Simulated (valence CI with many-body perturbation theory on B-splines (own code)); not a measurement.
**E1 transitions of Lv⁸³⁺**

Method: relativistic CI+MBPT: five valence electrons over a frozen Dirac-Fock core [Ar] 3d10, radial functions for each j: 9 s, 9 p, 8 d, 6 f, 3 g, 1 h, with the one-electron correlation potential Σ1, the two-electron term Σ2, the three-electron term Σ3, Breit, model QED; selected CI, second order for the rest (own B-spline code, finite nucleus).

No measured spectrum was set against this ion. As an estimate, large intervals hold to a few tenths of a per cent, small ones and those within an open d or f shell to about a per cent. Among the levels kept, up to 620 cm⁻¹ of a level comes from second order outside the variational space, and about a tenth of that is noise between levels of different J, which matters for small intervals. The start configuration was taken from a lighter ion of the sequence.

Lines 1 to 50 of 226 in falling wavelength, among levels below 16848 × 10³ cm⁻¹, chosen from the strongest by gf and those to the six lowest levels. Wavelengths and rates use the calculated energies. Electric multipoles are in the length gauge, E1 and E2 with the static RPA response of the core. Weak lines are less certain than strong ones. Lines between different terms over intervals too small for the method are left out, as are lines whose strength nearly cancels. The highest levels of a list are the least certain.

Levels are named by their leading jj configuration (3d3/2^4 stands for four electrons in 3d with j = 3/2), which in mixed levels can hold well under half, so a name can repeat and another be missing. Letters in brackets count levels of one name in rising energy.

```
λ vac (Å)                               Upper                               Lower   A (s⁻¹)  log gf  Branch %
    69.08  (4s 4p1/2^2 4p3/2 4d3/2) J=5/2 [a]  (4s^2 4p1/2 4p3/2 4d3/2) J=3/2 [b]  1.13e+10   -1.31       3.3
    67.13          (4s 4p1/2^2 4d3/2^2) J=5/2          (4s^2 4p1/2 4d3/2^2) J=3/2  2.82e+10   -0.94       7.6
    63.79      (4s 4p1/2^2 4p3/2 4d3/2) J=7/2  (4s^2 4p1/2 4p3/2 4d3/2) J=5/2 [b]  2.98e+10   -0.84       9.9
    59.92  (4s 4p1/2^2 4p3/2 4d3/2) J=3/2 [b]  (4s^2 4p1/2 4p3/2 4d3/2) J=3/2 [b]  2.62e+10   -1.25       0.1
    59.91          (4s 4p1/2^2 4d3/2^2) J=1/2          (4s^2 4p1/2 4d3/2^2) J=1/2  8.30e+10   -1.05      22.9
    59.49      (4s 4p1/2^2 4p3/2 4d5/2) J=9/2      (4s^2 4p1/2 4p3/2 4d5/2) J=9/2  3.19e+10   -0.77      36.0
    59.45  (4s 4p1/2^2 4p3/2 4d5/2) J=7/2 [a]  (4s^2 4p1/2 4p3/2 4d5/2) J=7/2 [b]  1.87e+10   -1.10       0.4
    58.32  (4s 4p1/2^2 4p3/2 4d5/2) J=7/2 [a]  (4s^2 4p1/2 4p3/2 4d5/2) J=5/2 [b]  2.59e+10   -0.98       0.5
    58.01          (4s 4p1/2^2 4p3/2^2) J=5/2          (4s^2 4p1/2 4p3/2^2) J=5/2  3.64e+10   -0.96       0.4
    56.93          (4s 4p1/2^2 4d3/2^2) J=3/2          (4s^2 4p1/2 4d3/2^2) J=5/2  7.41e+10   -0.84      25.1
    56.81  (4s 4p1/2^2 4p3/2 4d3/2) J=5/2 [b]  (4s^2 4p1/2 4p3/2 4d3/2) J=5/2 [b]  2.69e+10   -1.11       0.1
    56.68      (4s 4p1/2^2 4p3/2 4d5/2) J=9/2  (4s^2 4p1/2 4p3/2 4d5/2) J=7/2 [a]  5.61e+10   -0.57      63.3
    56.41  (4s 4p1/2^2 4p3/2 4d5/2) J=7/2 [b]  (4s^2 4p1/2 4p3/2 4d5/2) J=7/2 [b]  1.72e+10   -1.18       0.1
    56.41  (4s 4p1/2^2 4p3/2 4d5/2) J=5/2 [a]  (4s^2 4p1/2 4p3/2 4d5/2) J=5/2 [a]  4.45e+10   -0.89       0.6
    56.39  (4s 4p1/2^2 4p3/2 4d3/2) J=5/2 [a]  (4s^2 4p1/2 4p3/2 4d3/2) J=3/2 [a]  1.46e+10   -1.38       4.3
    56.17  (4s 4p1/2^2 4p3/2 4d3/2) J=3/2 [a]  (4s^2 4p1/2 4p3/2 4d3/2) J=3/2 [a]  3.43e+10   -1.19       1.9
    55.98  (4s 4p1/2^2 4p3/2 4d3/2) J=1/2 [a]  (4s^2 4p1/2 4p3/2 4d3/2) J=1/2 [a]  5.31e+10   -1.30      26.9
    55.84  (4s 4p1/2^2 4p3/2 4d3/2) J=5/2 [a]  (4s^2 4p1/2 4p3/2 4d3/2) J=5/2 [a]  4.53e+10   -0.90      13.2
    55.71          (4s 4p1/2^2 4p3/2^2) J=5/2          (4s^2 4p1/2 4p3/2^2) J=3/2  5.19e+10   -0.84       0.6
    55.70      (4s 4p1/2^2 4p3/2 4d3/2) J=7/2      (4s^2 4p1/2 4p3/2 4d3/2) J=7/2  4.74e+10   -0.75      15.8
    55.63  (4s 4p1/2^2 4p3/2 4d3/2) J=3/2 [a]  (4s^2 4p1/2 4p3/2 4d3/2) J=5/2 [a]  3.84e+10   -1.15       2.1
    55.50  (4s 4p1/2^2 4p3/2 4d5/2) J=5/2 [a]  (4s^2 4p1/2 4p3/2 4d5/2) J=3/2 [a]  5.61e+10   -0.81       0.7
    55.40  (4s 4p1/2^2 4p3/2 4d5/2) J=7/2 [b]  (4s^2 4p1/2 4p3/2 4d5/2) J=5/2 [b]  2.82e+10   -0.98       0.1
    54.79      (4s 4p1/2^2 4p3/2 4d5/2) J=1/2  (4s^2 4p1/2 4p3/2 4d5/2) J=3/2 [b]  9.70e+10   -1.06       2.9
    54.34  (4s 4p1/2^2 4p3/2 4d5/2) J=3/2 [b]      (4s^2 4p1/2 4p3/2 4d5/2) J=1/2  4.82e+10   -1.07       0.2
    54.29          (4s 4p1/2^2 4d3/2^2) J=5/2          (4s^2 4p1/2 4d3/2^2) J=5/2  6.60e+10   -0.76      17.8
    54.12          (4s 4p1/2^2 4p3/2^2) J=1/2          (4s^2 4p1/2 4p3/2^2) J=1/2  1.16e+11   -0.99       0.5
    53.96  (4s 4p1/2^2 4p3/2 4d5/2) J=3/2 [b]  (4s^2 4p1/2 4p3/2 4d5/2) J=3/2 [b]  6.57e+10   -0.94       0.2
    53.56  (4s 4p1/2^2 4p3/2 4d5/2) J=3/2 [a]  (4s^2 4p1/2 4p3/2 4d5/2) J=5/2 [a]  8.71e+10   -0.82       1.3
    52.74  (4s 4p1/2^2 4p3/2 4d5/2) J=3/2 [a]  (4s^2 4p1/2 4p3/2 4d5/2) J=3/2 [a]  2.34e+10   -1.41       0.4
    52.67  (4s 4p1/2^2 4p3/2 4d5/2) J=7/2 [a]      (4s^2 4p1/2 4p3/2 4d5/2) J=9/2  4.26e+10   -0.85       0.8
    51.80  (4s 4p1/2^2 4p3/2 4d5/2) J=5/2 [b]  (4s^2 4p1/2 4p3/2 4d5/2) J=7/2 [b]  1.14e+11   -0.56       0.4
    50.94  (4s 4p1/2^2 4p3/2 4d5/2) J=5/2 [b]  (4s^2 4p1/2 4p3/2 4d5/2) J=5/2 [b]  4.06e+10   -1.02       0.1
    50.88          (4s 4p1/2^2 4p3/2^2) J=3/2          (4s^2 4p1/2 4p3/2^2) J=5/2  1.31e+11   -0.69       0.3
    50.46  (4s 4p1/2^2 4p3/2 4d5/2) J=7/2 [a]  (4s^2 4p1/2 4p3/2 4d5/2) J=7/2 [a]  2.00e+10   -1.21       0.4
    50.30  (4s 4p1/2^2 4p3/2 4d3/2) J=5/2 [b]      (4s^2 4p1/2 4p3/2 4d3/2) J=7/2  1.20e+11   -0.56       0.3
    50.28  (4s 4p1/2^2 4p3/2 4d5/2) J=7/2 [b]      (4s^2 4p1/2 4p3/2 4d5/2) J=9/2  7.73e+10   -0.63       0.3
    49.69  (4s 4p1/2^2 4p3/2 4d3/2) J=3/2 [b]  (4s^2 4p1/2 4p3/2 4d3/2) J=5/2 [a]  6.75e+10   -1.00       0.3
    49.36          (4s 4p1/2^2 4p3/2^2) J=1/2          (4s^2 4p1/2 4p3/2^2) J=3/2  7.85e+08   -3.24       0.0
    49.10          (4s 4p1/2^2 4p3/2^2) J=3/2          (4s^2 4p1/2 4p3/2^2) J=3/2  4.37e+10   -1.20       0.1
    48.36  (4s 4p1/2^2 4p3/2 4d3/2) J=1/2 [b]  (4s^2 4p1/2 4p3/2 4d3/2) J=3/2 [a]  9.70e+10   -1.17       0.3
    48.25  (4s 4p1/2^2 4p3/2 4d5/2) J=7/2 [b]  (4s^2 4p1/2 4p3/2 4d5/2) J=7/2 [a]  3.67e+10   -0.99       0.1
    43.99  (4s 4p1/2^2 4p3/2 4d3/2) J=5/2 [a]          (4s 4p1/2^2 4p3/2^2) J=3/2  2.43e+10   -1.37       7.1
    43.71          (4s 4p1/2^2 4d3/2^2) J=3/2  (4s 4p1/2^2 4p3/2 4d3/2) J=5/2 [b]  7.40e+10   -1.07      25.0
    43.64          (4s^2 4p1/2 4d3/2^2) J=5/2  (4s^2 4p1/2 4p3/2 4d3/2) J=5/2 [b]  2.40e+10   -1.39       0.1
    41.16          (4s 4p1/2^2 4d3/2^2) J=5/2  (4s 4p1/2^2 4p3/2 4d3/2) J=3/2 [b]  6.34e+10   -1.02      17.1
    40.85  (4s^2 4p1/2 4p3/2 4d3/2) J=5/2 [a]          (4s^2 4p1/2 4p3/2^2) J=5/2  5.35e+10   -1.10      81.4
    40.56  (4s^2 4p1/2 4p3/2 4d3/2) J=3/2 [a]          (4s^2 4p1/2 4p3/2^2) J=5/2  5.00e+10   -1.31       1.5
    40.31  (4s^2 4p1/2 4d3/2 4d5/2) J=7/2 [a]  (4s^2 4p1/2 4p3/2 4d5/2) J=5/2 [a]  2.38e+10   -1.33       1.7
    40.08  (4s 4p1/2^2 4p3/2 4d3/2) J=3/2 [b]          (4s 4p1/2^2 4p3/2^2) J=3/2  7.30e+10   -1.15       0.3
```

Time and hardware: the run behind this took 3.7 min (wall time) on one thread of Intel Xeon 6975P-C (Granite Rapids). The host was shared, so the time is rough.
